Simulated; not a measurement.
A nudged elastic band was laid between two geometries of CH₅BOSi (9 atoms, charge 0, multiplicity 1).

All numbers below come from RKS BLYP-D4/cc-pVDZ.

```yaml
movable_images: 7
climbing_image: yes
spring: 5.0 eV/Å²
optimiser: quadratic models (default)
start_path: through a guess of the saddle point
force_threshold: 0.03 eV/Å
iteration_limit: 60
end_points: relaxed
```

First end point:

```xyz
9
Properties=species:S:1:pos:R:3
B -0.416 1.750 -0.112
Si 0.525 0.141 0.515
C -0.016 -1.482 -0.320
O -0.432 -1.256 1.039
H -1.605 1.677 -0.321
H 0.182 2.770 -0.369
H 1.916 0.108 1.077
H -0.832 -1.499 -1.068
H 0.765 -2.255 -0.458
```

Last end point:

```xyz
9
Properties=species:S:1:pos:R:3
B -0.416 1.752 -0.111
Si 0.525 0.141 0.509
C -0.014 -1.485 -0.321
O -0.435 -1.253 1.035
H 0.178 2.778 -0.356
H -1.604 1.676 -0.327
H 1.913 0.108 1.078
H -0.826 -1.502 -1.073
H 0.767 -2.260 -0.452
```

Question: Which bonds break or form, and what moves?

Answer: No bond is made or broken. The dihedral H5–B1–Si2–O4 goes from -11 to 173°. The two ends are copies of one structure, up to a mirror image or an exchange of like atoms.

Question: What energy profile does the band end with?

Answer: The forces met the threshold. The highest image is number 5 of 0 to 8, 24.3 kJ/mol above the ends, which have the same energy within 2 meV. A vibrational analysis at the climbing image gives one clearly imaginary mode, 232i cm⁻¹: a first-order saddle point.

| image | path coordinate (Å) | energy (kJ/mol) | dihedral H5–B1–Si2–O4 (°) |
| --- | --- | --- | --- |
| 0 | 0.00 | 0.0 | -11 |
| 1 | 0.50 | 2.8 | -32 |
| 2 | 1.00 | 9.3 | -53 |
| 3 | 1.50 | 15.9 | -74 |
| 4 | 1.99 | 21.6 | -95 |
| 5 | 2.49 | 24.3 | -116 |
| 6 | 3.15 | 18.7 | -143 |
| 7 | 3.81 | 6.5 | -165 |
| 8 | 4.48 | 0.0 | 173 |

Question: What is the geometry of the highest image?

Answer: 
```xyz
9
Properties=species:S:1:pos:R:3
B -0.379 1.809 -0.144
Si 0.553 0.083 0.334
C 0.014 -1.565 -0.319
O -0.542 -1.111 0.998
H -0.449 2.221 -1.280
H -0.917 2.452 0.731
H 1.901 0.177 1.005
H -0.752 -1.652 -1.112
H 0.659 -2.461 -0.230
```

Question: What are the harmonic wavenumbers there?

Answer: 232i, 154, 178, 508, 556, 631, 656, 691, 707, 796, 890, 940, 1056, 1063, 1131, 1397, 2098, 2526, 2613, 2966, 3045 cm⁻¹.

The band took 27 iterations and of the order of 15 core-minutes.

Time of the run: 15 min on 1 thread of Intel(R) Xeon(R) Processor @ 2.50GHz (Skylake/Cascade Lake) (shared host), peak memory 0.13 GiB.
